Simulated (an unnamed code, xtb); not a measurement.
One start relaxed at several levels (xtb for GFN2-xTB, else the unnamed code in def2-TZVP; the unnamed code runs unrestricted): [Si(Me)2]+, reference geometry (rough parent molecule geometry).

```xyz
9

Si     0.3885     0.8253     0.8747
C     -1.3061     0.6840    -0.0365
H     -2.1184     0.6112     0.6858
H     -1.3834    -0.1724    -0.7085
H     -1.4934     1.5820    -0.6241
C      1.3287    -0.6563     0.0796
H      1.5929    -0.4325    -0.9549
H      0.7347    -1.5711     0.0753
H      2.2566    -0.8703     0.6085
```
Charge +1, spin multiplicity 2.

Saddle points are followed down their imaginary modes. Bonds are judged by distance (1.2 times the sum of covalent radii, 1.32 for bridging hydrogen, 1.5 where pieces are held stiffly; atoms across a flat four-ring of two O, N, S or halogen bridges, and doubly bridged s-block atoms, are not joined).

The multiplicity alone is fixed; the levels may sit in different spatial states.

```json
[
 {"level": "GFN2-xTB", "first stationary point": "minimum", "lowering from it (kcal/mol)": "0.0", "final structure": "same bonds, bent, 131°", "point group": "C1", "C–Si bonds (Å)": "1.888", "C–H bonds (Å)": "1.092 to 1.093", "lowest mode (cm⁻¹)": "38", "rough cost (core-s, shared machine)": "-"},
 {"level": "PBE", "first stationary point": "probably a shallow saddle point (56i cm⁻¹; another run reaches a lower structure with the same bonds)", "lowering from it (kcal/mol)": "0.1", "final structure": "same bonds, bent, 121°", "point group": "C2", "C–Si bonds (Å)": "1.845", "C–H bonds (Å)": "1.097 to 1.108", "lowest mode (cm⁻¹)": "55", "rough cost (core-s, shared machine)": "400"},
 {"level": "PBE0", "first stationary point": "minimum", "lowering from it (kcal/mol)": "0.0", "final structure": "same bonds, bent, 121°", "point group": "C2", "C–Si bonds (Å)": "1.833", "C–H bonds (Å)": "1.090 to 1.101", "lowest mode (cm⁻¹)": "56", "rough cost (core-s, shared machine)": "300"}
]
```

GFN2-xTB: This xTB method has no spin polarisation; the multiplicity only sets the occupations.
PBE, PBE0: At the end point <S²> = 0.75.
